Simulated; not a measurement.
Problem. Species: Am68+. Configuration: [Ar] 3d9. Method: Dirac Kohn-Sham, LB94 model potential, spin-unpolarised, spherical densities, finite nucleus; open shells fill j = l - 1/2 first; Fermi nuclear charge, rms radius 5.9048 fm; computed with a radial shooting solver on a logarithmic mesh with Libxc functionals.

Spin-orbit splittings of the eigenvalues, e(l+1/2) - e(l-1/2), with zeta = 2 splitting/(2l+1) and mean radii in bohr:

shell  occ.  splitting (eV)  zeta (eV)  <r> j=l-1/2  <r> j=l+1/2
2p        6            4559       3039      0.04308      0.05364
3p        6            1115      743.6       0.1280       0.1455
3d        9               ?          ?       0.1246       0.1297

Estimate the 3d splitting.

Solution. 228.6 eV (zeta = 91.44 eV).

Timing: the run behind this took 0.05 s on one thread (processor not recorded).
